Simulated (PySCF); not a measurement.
**Nuclear repulsion and electron count by hand**

System: Br2Zn, charge -1, doublet, at a GFN2-xTB geometry (such geometries of metal compounds can be far from the true shape) (a state made from the parent by changing its charge; the spin is typed, not shown lowest). Level: HF/6-31G* run with PySCF. Sums are taken with unrounded values, so a last digit can differ.

Coordinates (Å):

```
atom         x         y         z
----  --------  --------  --------
Zn1   -0.44727  -0.63134  -0.74342
Br2   -0.03145   2.05257  -1.06046
Br3    0.41483  -1.51142   1.69769
```

Task: Work out the nuclear repulsion energy and the numbers of alpha and beta electrons.

Result: In atomic units each pair adds Z_i Z_j / r_ij, with r in bohr (1 bohr = 0.529177 Å).
| pair | r (Å) | r (bohr) | Z_i Z_j | term (Eh) |
|---|---|---|---|---|
| Zn1-Br2 | 2.7344 | 5.1672 | 1050 | 203.2046 |
| Zn1-Br3 | 2.7344 | 5.1672 | 1050 | 203.2046 |
| Br2-Br3 | 4.5286 | 8.5579 | 1225 | 143.1429 |
The sum is 549.5521 Eh; PySCF gives 549.5521 Eh. The atomic numbers add up to 100, so at charge -1 there are 101 electrons; multiplicity 2 means 1 unpaired, so 51 alpha and 50 beta.
